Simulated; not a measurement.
The numbers below are computed, except where a source is named.
Initial-state core-level shifts of neutral darmstadtium when its valence configuration changes from [Rn] 5f14 6d9 7s1. Level of theory: scalar-relativistic Kohn-Sham, r2SCAN, spin-polarised, spherical densities, finite nucleus; open shells are filled with parallel spins first (spin-orbit coupling, left out, can overturn this in heavy ions); meta-GGA in the generalised Kohn-Sham scheme; Fermi nuclear charge, rms radius 6.05 fm (estimated from 0.836 A^(1/3) + 0.57 fm) (a radial shooting solver on a logarithmic mesh with Libxc functionals). Shifts are changes of the shell-averaged eigenvalues in eV (positive: less bound); the change of the density at the nucleus, which sets a Mossbauer isomer shift, is in e/bohr^3, on a base of 3.361e+07.

valence,1s,3s,4d,5s,density at nucleus
5f14 6d8.5 7s1.5,-0.825,-0.865,-0.859,-0.851,+693
5f14 6d9 7p1,-2.484,-2.438,-2.447,-2.459,-1338
5f14 6d7 7s1 7p2,-7.653,-7.762,-7.745,-7.731,+302
5f14 6d10,+1.432,+1.513,+1.503,+1.491,-1352
5f13 6d10 7s1,-7.831,-9.016,-8.696,-8.142,+626
5f13 6d10 7p1,-10.449,-11.586,-11.276,-10.737,-743
5f14 6d8 7s1 7p1,-3.923,-3.970,-3.965,-3.961,+141
5f14 6d6 7s1 7p3,-11.382,-11.563,-11.529,-11.497,+497
5f13.5 6d9 7s1 7p0.5,-5.997,-6.603,-6.446,-6.177,+386

Timing: 10 timed runs behind this needed 0.23 to 0.26 s of wall time each (median 0.24 s), on one thread (processor not recorded).
